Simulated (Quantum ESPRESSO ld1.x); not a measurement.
Input file for ld1.x (Quantum ESPRESSO 7.5):

```
 &input
    zed=101.0,
    iswitch=1,
    rel=2,
    dft='RXC-VWN',
    config='[Xe] 4f14 5d9',
    rel_dist='energy',
    lsmall=.true.,
    prefix='ld1',
    max_out_wfc=37,
    file_charge='ld1.rho',
 /
```

Output (excerpt):

```
     Program LD1 v.7.5 starts

     --------------------------- All-electron run ----------------------------

     dirac relativistic calculation

     atomic number is101.00
     dft =RXC-VWN   lsd =0 sic =0 latt =0  beta=0.20 tr2=1.0E-14
     Exchange-correlation= RXC-VWN
                           (   3   2   0   0   0   0   0)
     mesh =2153 r(mesh) =  99.57185 a.u. xmin = -8.00 dx = 0.00800
     1 Ry =  13.60569312 eV, c = 137.03599908

     n l j   nl                  e(Ry)          e(Ha)          e(eV)
     Spin orbit split results
     1 0 0.5 1S 1( 2.00)    -10702.4375     -5351.2187   -145614.0798
     2 0 0.5 2S 1( 2.00)     -2110.4187     -1055.2094    -28713.7092
     2 1 0.5 2P 1( 2.00)     -2041.0121     -1020.5061    -27769.3845
     2 1 1.5 2P 1( 4.00)     -1595.5014      -797.7507    -21707.9026
     3 0 0.5 3S 1( 2.00)      -581.0926      -290.5463     -7906.1681
     3 1 0.5 3P 1( 2.00)      -549.9375      -274.9688     -7482.2811
     3 1 1.5 3P 1( 4.00)      -444.5262      -222.2631     -6048.0868
     4 0 0.5 4S 1( 2.00)      -187.1223       -93.5612     -2545.9288
     4 1 0.5 4P 1( 2.00)      -172.7741       -86.3871     -2350.7120
     4 1 1.5 4P 1( 4.00)      -143.7600       -71.8800     -1955.9541
     3 2 1.5 3D 1( 4.00)      -397.8391      -198.9195     -5412.8761
     3 2 2.5 3D 1( 6.00)      -377.6448      -188.8224     -5138.1193
     5 0 0.5 5S 1( 2.00)       -74.5730       -37.2865     -1014.6174
     5 1 0.5 5P 1( 2.00)       -68.4706       -34.2353      -931.5906
     5 1 1.5 5P 1( 4.00)       -60.1150       -30.0575      -817.9057
     4 2 1.5 4D 1( 4.00)      -121.7460       -60.8730     -1656.4393
     4 2 2.5 4D 1( 6.00)      -116.5787       -58.2893     -1586.1338
     4 3 2.5 4F 1( 6.00)       -87.5168       -43.7584     -1190.7265
     4 3 3.5 4F 1( 8.00)       -86.0506       -43.0253     -1170.7775
     5 2 1.5 5D 1( 4.00)       -51.0218       -25.5109      -694.1872
     5 2 2.5 5D 1( 5.00)       -49.6257       -24.8128      -675.1914
     Averaged results
     1 0     1S 1( 2.00)    -10702.4375     -5351.2187   -145614.0798
     2 0     2S 1( 2.00)     -2110.4187     -1055.2094    -28713.7092
     2 1     2P 1( 6.00)     -1744.0050      -872.0025    -23728.3966
     3 0     3S 1( 2.00)      -581.0926      -290.5463     -7906.1681
     3 1     3P 1( 6.00)      -479.6633      -239.8316     -6526.1515
     4 0     4S 1( 2.00)      -187.1223       -93.5612     -2545.9288
     4 1     4P 1( 6.00)      -153.4314       -76.7157     -2087.5400
     3 2     3D 1(10.00)      -385.7225      -192.8613     -5248.0220
     5 0     5S 1( 2.00)       -74.5730       -37.2865     -1014.6174
     5 1     5P 1( 6.00)       -62.9002       -31.4501      -855.8007
     4 2     4D 1(10.00)      -118.6456       -59.3228     -1614.2560
     4 3     4F 1(14.00)       -86.6789       -43.3395     -1179.3271
     5 2     5D 1( 9.00)       -50.1841       -25.0921      -682.7897

     final scf error:  4.7E-15 reached in  33 iterations

     Etot =  -71075.012793 Ry,  -35537.506397 Ha, -967024.812779 eV

     Ekin =   92519.631315 Ry,   46259.815658 Ha, 1258793.711526 eV
     Encl = -185355.331636 Ry,  -92677.665818 Ha,-2521887.760956 eV
     Eh   =   22624.359368 Ry,   11312.179684 Ha,  307820.090670 eV
     Exc  =    -863.671840 Ry,    -431.835920 Ha,  -11750.854019 eV

     normalization and overlap integrals

     s(1S/1S) =  1.000000  <r> =   0.0118  <r2> =    0.0002  r(max) =   0.0068
     s(2S/2S) =  1.000000  <r> =   0.0488  <r2> =    0.0029  r(max) =   0.0418
     s(2P/2P) =  1.000000  <r> =   0.0390  <r2> =    0.0020  r(max) =   0.0299
     s(2P/2P) =  1.000000  <r> =   0.0505  <r2> =    0.0031  r(max) =   0.0392
     s(3S/3S) =  1.000000  <r> =   0.1277  <r2> =    0.0188  r(max) =   0.1192
     s(3P/3P) =  1.000000  <r> =   0.1193  <r2> =    0.0168  r(max) =   0.1100
     s(3P/3P) =  1.000000  <r> =   0.1398  <r2> =    0.0227  r(max) =   0.1291
     s(4S/4S) =  1.000000  <r> =   0.2745  <r2> =    0.0852  r(max) =   0.2631
     s(4P/4P) =  1.000000  <r> =   0.2713  <r2> =    0.0840  r(max) =   0.2589
     s(4P/4P) =  1.000000  <r> =   0.3099  <r2> =    0.1091  r(max) =   0.2967
     s(3D/3D) =  1.000000  <r> =   0.1198  <r2> =    0.0168  r(max) =   0.0992
     s(3D/3D) =  1.000000  <r> =   0.1256  <r2> =    0.0184  r(max) =   0.1040
     s(5S/5S) =  1.000000  <r> =   0.5430  <r2> =    0.3292  r(max) =   0.5278
     s(5P/5P) =  1.000000  <r> =   0.5551  <r2> =    0.3453  r(max) =   0.5363
     s(5P/5P) =  1.000000  <r> =   0.6221  <r2> =    0.4326  r(max) =   0.6046
     s(4D/4D) =  1.000000  <r> =   0.3026  <r2> =    0.1054  r(max) =   0.2828
     s(4D/4D) =  1.000000  <r> =   0.3134  <r2> =    0.1129  r(max) =   0.2920
     s(4F/4F) =  1.000000  <r> =   0.2940  <r2> =    0.1002  r(max) =   0.2429
     s(4F/4F) =  1.000000  <r> =   0.2992  <r2> =    0.1035  r(max) =   0.2468
     s(5D/5D) =  1.000000  <r> =   0.6531  <r2> =    0.4800  r(max) =   0.6293
     s(5D/5D) =  1.000000  <r> =   0.6714  <r2> =    0.5069  r(max) =   0.6446

     ------------------------ End of All-electron run ------------------------
```

Run on one thread of a shared host, so times are rough (Intel(R) Xeon(R) Processor @ 2.60GHz): 0.85 s of CPU time, 0.87 s wall, 33 iterations on 2153 mesh points.
